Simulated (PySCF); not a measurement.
Mean harmonic wavenumber (cm⁻¹) of eight silicon and germanium compounds: PBE-D3(BJ) beside B3LYP-D3(BJ), computed with PySCF for isolated molecules in the bases named; differences from unrounded values. The eight are the first of their class met in an unordered collection, after screening for sound electronic states; none was chosen by its value. Each level has its own optimised geometry.

```json
[
 {"molecule": "C2H5FN2Si, SMILES N[Si@@H]1C=N[C@@H]1F", "basis": "def2-SVP", "B3LYP-D3(BJ)": "1210", "PBE-D3(BJ)": "1175", "difference": "-35"},
 {"molecule": "CH8GeSi, SMILES C[SiH2][GeH3]", "basis": "def2-SVP", "B3LYP-D3(BJ)": "1242", "PBE-D3(BJ)": "1209", "difference": "-33"},
 {"molecule": "C2H5FO2Si, SMILES C([Si@@H](F)O)C=O", "basis": "def2-SVP", "B3LYP-D3(BJ)": "1195", "PBE-D3(BJ)": "1161", "difference": "-34"},
 {"molecule": "C3H5FSi, SMILES FC=C=C[SiH3]", "basis": "def2-SVP", "B3LYP-D3(BJ)": "1170", "PBE-D3(BJ)": "1133", "difference": "-37"},
 {"molecule": "CH10FNSi3, SMILES N[SiH2][Si@@H](F)C[SiH3]", "basis": "def2-SVP", "B3LYP-D3(BJ)": "1119", "PBE-D3(BJ)": "1087", "difference": "-32"},
 {"molecule": "C2H4FNOSi, SMILES N(=C=O)[SiH2]CF", "basis": "def2-SVP", "B3LYP-D3(BJ)": "1116", "PBE-D3(BJ)": "1081", "difference": "-36"},
 {"molecule": "Si(Cl)2(OMe)(SH) (CH₄Cl₂OSSi), SMILES Cl[Si](Cl)(OC)S", "basis": "def2-SVP", "B3LYP-D3(BJ)": "1026", "PBE-D3(BJ)": "997", "difference": "-29"},
 {"molecule": "CH9NO2Si2, SMILES O[SiH](O)CN[SiH3]", "basis": "def2-SVP", "B3LYP-D3(BJ)": "1207", "PBE-D3(BJ)": "1174", "difference": "-33"}
]
```

PBE-D3(BJ) lies below B3LYP-D3(BJ) in 8 and above it in 0 of the eight; the mean signed difference is -34 and the largest -37 cm⁻¹.
